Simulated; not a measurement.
Basis sets compared for the cluster NbC8⁺. The state is a singlet with charge 1. Geometry PBE-D4/def2-SVP. The program on 4 threads of Intel Xeon on a shared host; times are rough, and most runs start from earlier orbitals.

```xyz
9

Nb   -1.500   -1.950   -0.719
C     0.708    1.326   -1.239
C     1.165    1.678   -0.077
C    -0.038    0.407   -1.794
C    -0.806   -0.637   -1.986
C    -0.215   -0.736    1.672
C     1.101    1.269    1.163
C     0.550    0.311    1.842
C    -0.966   -1.668    1.137
```

In the def2 sets Nb takes a core potential; there is no spin–orbit coupling. The restricted singlet is unstable towards broken spin symmetry in Hartree–Fock (as tested in another run); at PBE-D4/def2-SVP, PBE-D4/def2-TZVP, PBE0-D4/def2-SVP, PBE0-D4/def2-TZVP this wasn't settled. No other spin state of charge 1 was run. Another isomer (singlet) lies 0.04 eV lower at PBE0-D4/def2-TZVP; other spin states weren't run for this one.

```csv
level,functions,energy (Eh),HOMO (eV),LUMO (eV),wall time
PBE-D4/def2-SVP,143,-360.6204,-9.47,-9.28,1.8 s
PBE0-D4/def2-SVP,143,-360.5444,-10.45,-8.44,4.9 s
```

Problem. Estimate the rows for PBE-D4/def2-TZVP (with forces), PBE0-D4/def2-TZVP.

Solution. 
```tsv
level	functions	energy (Eh)	HOMO (eV)	LUMO (eV)	wall time
PBE-D4/def2-TZVP (with forces)	288	-360.9622	-9.41	-9.22	4.5 s
PBE0-D4/def2-TZVP	288	-360.8866	-10.35	-8.34	17 s
```
